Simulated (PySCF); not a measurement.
C$_{4}$H$_{12}$Al$_{2}$Br$_{2}$, singlet, geometry from GFN2-xTB (such geometries of metal compounds can be far from the true shape). Base run: DF-HF/6-31G run with PySCF.

The PySCF input:
```python
from pyscf import gto, scf

mol = gto.Mole()
mol.atom = '''
    Al    1.73822706   -0.03119303   -0.00916176
    Al   -1.73928670    0.03125345    0.01582150
    Br    0.03181341    1.79302517   -0.00486025
    C     2.37860907   -0.04005405    1.86693358
    H     2.96615857   -0.93392873    2.10602438
    H     1.56381633   -0.00661354    2.60489542
    H     3.02531092    0.81564970    2.09249500
    C     2.37205099   -0.04734998   -1.88715882
    H     2.95717770   -0.94354009   -2.12376564
    H     3.01913114    0.80609106   -2.11968892
    H     1.55429327   -0.01658437   -2.62191735
    Br   -0.03215071   -1.79288921   -0.00504501
    C    -2.35049493    0.03627988    1.90171387
    H    -2.97321386   -0.83321561    2.14193720
    H    -2.95442259    0.91741663    2.14677578
    H    -1.52283882    0.02519247    2.62598453
    C    -2.39800678    0.05055823   -1.85363525
    H    -3.06046172   -0.79360274   -2.07622148
    H    -1.58981362    0.00602273   -2.59827157
    H    -2.97250685    0.95496401   -2.08526019
'''
mol.basis = '6-31g'
mol.verbose = 4
mol.build()

mf = scf.RHF(mol)
mf = mf.density_fit(auxbasis='def2-universal-jkfit')
mf.kernel()
```

Variants of this job, named by their change:

```
change                                                                            ΔE vs base (µEh)  SCF cycles
--------------------------------------------------------------------------------  ----------------  ----------
base                                                                                           0.0           9
solver = newton                                                                                0.0           -
init_guess = huckel                                                                            0.0           9
init_guess = atom                                                                              0.0           9
conv_tol = 1e-11                                                                               0.0          10
diis = off (with mf.max_cycle = 100)                                                           0.0          13
damp = 0.5; diis_start_cycle = 5                                                               0.0          11
diis = off; damp = 0.6 (with mf.diis_start_cycle = 200; with mf.max_cycle = 150)               0.0          28
DIIS = ADIIS                                                                                   0.0          12
level_shift = 0.1 (with mf.max_cycle = 100)                                                    0.0          10
conv_tol = 1e-7                                                                                0.0           7
conv_tol = 1e-6                                                                                0.0           6
solver = newton; init_guess = 1e                                                               0.0           -
```
